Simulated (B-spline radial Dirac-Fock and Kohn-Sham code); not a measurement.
# Magnetic form factor of the 4f shell of Th³⁶⁺

System: thorium as Th³⁶⁺, [Kr] 4d10 4f8.

The run's input, task.json:

```json
{"items": [{
  "Z": 90,
  "q": 36,
  "cfg": [[1, 0, 2], [2, 0, 2], [2, 1, 6], [3, 0, 2], [3, 1, 6], [3, 2, 10], [4, 0, 2], [4, 1, 6], [4, 2, 10], [4, 3, 8]],
  "A": 232,
  "rrms": 5.7848,
  "do": ["scatter"],
  "s": [0.0, 0.07, 0.09, 0.1, 0.13, 0.15, 0.18, 0.22, 0.26, 0.32, 0.38, 0.46, 0.56, 0.67, 0.81, 0.98, 1.18, 1.42, 1.72, 2.07, 2.49, 3.01, 3.63],
  "pz": [0, 0.1, 0.15, 0.21, 0.31, 0.45, 0.65, 0.95, 1.4, 2.0, 2.9, 4.3, 6.2, 9.1, 13.0, 19.0, 28.0, 41.0, 59.0, 86.0, 130.0],
  "hv_scatter": [2000, 5000, 8047.8, 10000, 17479.3, 20000, 30000, 50000]
}]}
```

Launch: `python xray_run.py task.json out`

Model: configuration-average Dirac-Fock orbitals. Program: a radial finite-basis atomic code. ⟨j_K⟩ is the integral of the 4f radial density with the spherical Bessel function j_K(4πsr), s = sin θ/λ.

Hund's rules give S = 3, L = 3, J = 6 for 4f8, so g = 1.500, and the dipole approximation is F = ⟨j0⟩ + C₂⟨j2⟩ with C₂ = (2 − g)/g = 0.333.

| s (Å⁻¹) | ⟨j0⟩ | ⟨j2⟩ | ⟨j4⟩ | ⟨j6⟩ | F (dipole) |
| --- | --- | --- | --- | --- | --- |
| 0 | 1.0000 | 0.0000 | 0.0000 | 0.0000 | 1.0000 |
| 0.07 | 0.9955 | 0.0018 | 0.0000 | 0.0000 | 0.9961 |
| 0.09 | 0.9926 | 0.0030 | 0.0000 | 0.0000 | 0.9936 |
| 0.1 | 0.9908 | 0.0037 | 0.0000 | 0.0000 | 0.9920 |
| 0.13 | 0.9845 | 0.0062 | 0.0000 | 0.0000 | 0.9866 |
| 0.15 | 0.9795 | 0.0082 | 0.0000 | 0.0000 | 0.9822 |
| 0.18 | 0.9706 | 0.0117 | 0.0001 | 0.0000 | 0.9745 |
| 0.22 | 0.9564 | 0.0173 | 0.0001 | 0.0000 | 0.9621 |
| 0.26 | 0.9396 | 0.0239 | 0.0002 | 0.0000 | 0.9475 |
| 0.32 | 0.9099 | 0.0353 | 0.0005 | 0.0000 | 0.9217 |
| 0.38 | 0.8752 | 0.0485 | 0.0010 | 0.0000 | 0.8914 |
| 0.46 | 0.8224 | 0.0682 | 0.0021 | 0.0000 | 0.8451 |
| 0.56 | 0.7481 | 0.0948 | 0.0043 | 0.0001 | 0.7797 |
| 0.67 | 0.6592 | 0.1248 | 0.0081 | 0.0003 | 0.7008 |
| 0.81 | 0.5421 | 0.1608 | 0.0154 | 0.0009 | 0.5957 |
| 0.98 | 0.4042 | 0.1964 | 0.0278 | 0.0025 | 0.4697 |
| 1.18 | 0.2613 | 0.2221 | 0.0464 | 0.0059 | 0.3353 |
| 1.42 | 0.1291 | 0.2281 | 0.0706 | 0.0130 | 0.2051 |

Radial moments of the shell: ⟨r²⟩ = 0.1250, ⟨r⁴⟩ = 0.02540, ⟨r⁶⟩ = 0.007672 in powers of bohr.

Values without a named source are computed, but for edge energies of neutral atoms, which are taken from tables.
